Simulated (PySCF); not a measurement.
The complex [Ti(CN)4]- (charge -1) contains Ti(III), shell d1. The structure is a model geometry with rigid ligands and bond lengths from ionic radii, not a minimum; coordination tetrahedral, point group Td, metal–donor distances 1.95 Å.

```
9

Ti    0.000    0.000    0.000
C     1.126    1.126    1.126
N     1.798    1.798    1.798
C    -1.126   -1.126    1.126
N    -1.798   -1.798    1.798
C    -1.126    1.126   -1.126
N    -1.798    1.798   -1.798
C     1.126   -1.126   -1.126
N     1.798   -1.798   -1.798
```

Method (PySCF 2.14, density fitting): CASSCF(1,5) with orbitals averaged over all microstates of the shell, strongly contracted NEVPT2 on the averaged canonical orbitals; basis x2c-TZVPall on the metal, x2c-SVPall elsewhere; spin-free X2C; IEF-PCM water; spin-orbit coupling by state interaction with the mean-field operator over all roots.

(1) What is the ground state?

(2) List the excited states of the same spin.

(3) Give the fitted ligand-field and repulsion parameters.

(4) What are the magnetic parameters?

The geometry is a model, and the complex may not exist in this form. The ground state is orbitally degenerate in this regular structure, which would distort (Jahn–Teller), so its moment is that of the undistorted model. An active orbital has only 0.71 squared overlap with the free ion's shell, so the metal shell alone is a small active space here. NEVPT2 on the d shell alone tends to put d–d bands too high for such charged or covalently bound ions.

The job took 13 s on one thread of Arm Neoverse V1 (shared host), with 160 basis functions, launched as `OMP_NUM_THREADS=1 python lf_run.py task.json out`.

## Answers

(1) 2E (S = 1/2, orbital degeneracy 2), with 1.0 electrons in the lower (e-type) set and 0.0 in the upper (t2-type) set, by NEVPT2.

(2) By NEVPT2: 2T2 at 10803 cm⁻¹ (926 nm). The strongest, at 10803 cm⁻¹, has f = 7.4e-03.

(3) At NEVPT2 level: orbital energies 0, 0, 10803, 10803, 10803 cm⁻¹; 10Dq = 10803 cm⁻¹; ζ = 91 cm⁻¹ (free ion 152).

(4) The ground state is orbitally degenerate (an E term, whose orbital moment is quenched to first order), so no simple spin Hamiltonian is given. The lowest spin-orbit level is 4-fold; the next lies at 10794.1 cm⁻¹. μeff is 1.75 μB at 300 K and 1.71 μB at 10 K; the spin-only value is 1.73 μB.
